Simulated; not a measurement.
Species: the thallium ion Tl2+. Configuration: [Xe] 4f14 5d10 6s1. Calculated with a radial shooting solver on a logarithmic mesh with Libxc functionals: Dirac Kohn-Sham, revPBE, spin-unpolarised, spherical densities, finite nucleus; Fermi nuclear charge, rms radius 5.4759 fm.

Unscreened Slater integrals over Kohn-Sham orbitals (cm^-1). Large and small components are both included.

F0(6s1/2,6s1/2): 86860
F0(6s1/2,5d5/2): 102120
G2(6s1/2,5d5/2): 23962
F0(6s1/2,5d3/2): 102850
G2(6s1/2,5d3/2): 21947
F0(6s1/2,5p3/2): 106980
G1(6s1/2,5p3/2): 9017.7
F0(5d5/2,5d5/2): 143660
F2(5d5/2,5d5/2): 74596
F4(5d5/2,5d5/2): 49522
F0(5d5/2,5d3/2): 146180
F2(5d5/2,5d3/2): 75881
G2(5d5/2,5d3/2): 75761
G4(5d5/2,5d3/2): 50337
F0(5d5/2,5p3/2): 161970
F2(5d5/2,5p3/2): 81207
G1(5d5/2,5p3/2): 99113
G3(5d5/2,5p3/2): 61446
F0(5d3/2,5d3/2): 148860
F2(5d3/2,5d3/2): 77392
F0(5d3/2,5p3/2): 165740
F2(5d3/2,5p3/2): 84275
G1(5d3/2,5p3/2): 104500
G3(5d3/2,5p3/2): 64817
F0(5p3/2,5p3/2): 190540
F2(5p3/2,5p3/2): 102660

The calculation behind this took 0.15 s of wall time on one thread (processor not recorded).
